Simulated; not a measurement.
Neutral nobelium, 102 electrons, occupied as [Rn] 5f14 7s2 (the NIST ground configuration). Method: Dirac Kohn-Sham, PBEsol, spin-unpolarised, spherical densities, point nucleus; computed with a radial shooting solver on a logarithmic mesh with Libxc functionals.

Unscreened Slater integrals over Kohn-Sham orbitals (cm^-1). Large and small components are both included.

integral          value
F0(7s1/2,7s1/2)   53104
F0(7s1/2,5f7/2)   68176
G3(7s1/2,5f7/2)  3304.6
F0(7s1/2,5f5/2)   68384
G3(7s1/2,5f5/2)  2954.2
F0(7s1/2,6p3/2)   65966
G1(7s1/2,6p3/2)  8303.9
F0(5f7/2,5f7/2)  186170
F2(5f7/2,5f7/2)   90480
F4(5f7/2,5f7/2)   58662
F6(5f7/2,5f7/2)   42955
F0(5f7/2,5f5/2)  189990
F2(5f7/2,5f5/2)   92582
F4(5f7/2,5f5/2)   60109
G2(5f7/2,5f5/2)   92401
G4(5f7/2,5f5/2)   60016
G6(5f7/2,5f5/2)   43983
F0(5f7/2,6p3/2)  138120
F2(5f7/2,6p3/2)   56839
G2(5f7/2,6p3/2)   35234
G4(5f7/2,6p3/2)   25904
F0(5f5/2,5f5/2)  194000
F2(5f5/2,5f5/2)   94904
F4(5f5/2,5f5/2)   61730
F0(5f5/2,6p3/2)  139630
F2(5f5/2,6p3/2)   56181
G2(5f5/2,6p3/2)   33230
G4(5f5/2,6p3/2)   24686
F0(6p3/2,6p3/2)  119620
F2(6p3/2,6p3/2)   64750

Time and hardware: the run behind this took 0.26 s (wall time) on one thread (processor not recorded).
